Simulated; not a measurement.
Al (SMILES [Al+]), charge +1, singlet.

The input:
Input:
```yaml
crystal:
  periodic: [false, false, false]
  atoms:
    - {symbol: Al, position_ang: [0.00000000, 0.00000000, 0.00000000]}
basis:
  gaussian:
    orbitals: def2-SVP
hamiltonian:
  xc: revpbe
total_charge: 1
accuracy: high
```

Problem. What does this run give for the total energy, number of basis functions?

Solution. 
total energy: -242.0058 Eh
number of basis functions: 18
